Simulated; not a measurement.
Reactions of `CC(O)=[N][SbH2]`.

Calculated with an electronic-structure code (gas phase, PBE0-D4/def2-TZVP geometries, no zero-point term in ΔE). CCSD(T)/CBS is the MP2 limit (def2-TZVPP, def2-QZVPP) plus CCSD(T) − MP2 in def2-TZVPP, frozen cores. This one scheme is used for every species. Double bonds are as drawn, so ΔE can hold a change between cis and trans. Elements past krypton have def2 core potentials. For Ga, Sb outer-core shells are correlated without core-valence functions, which leaves a few kJ/mol of doubt a bond. Scalar relativity is left out up to krypton. Each species was taken in one conformer, which may not be the lowest.

Task: Order these by ΔE at CCSD(T)/CBS, lowest first. (An estimate is asked.)
A. `C/C(O)=[N]\[SbH2]` + `C#CO` → `C#C[O][SbH2]` + `CC(=N)O`
B. `C/C(O)=[N]\[SbH2]` + `[OH][GaH2]` → `[GaH2][O][SbH2]` + `CC(=N)O`
C. `C/C(O)=[N]\[SbH2]` + `[CH3][AlH][SiH3]` → `[CH3][AlH][SiH2][SbH2]` + `CC(=N)O`

Result: C (-81.3 kJ/mol), A (-36.4 kJ/mol), B (-22.0 kJ/mol).

Largest T1 diagnostic: 0.016, for `[GaH2][O][SbH2]`.

Wall times of runs on species here: PBE0-D4/def2-TZVP vibrational analysis (8 runs), 10 s to 7.9 min each. They ran on 2 to 4 threads of various AMD EPYC, Arm Neoverse and Intel Xeon processors (where recorded). Some shared hosts; development build.
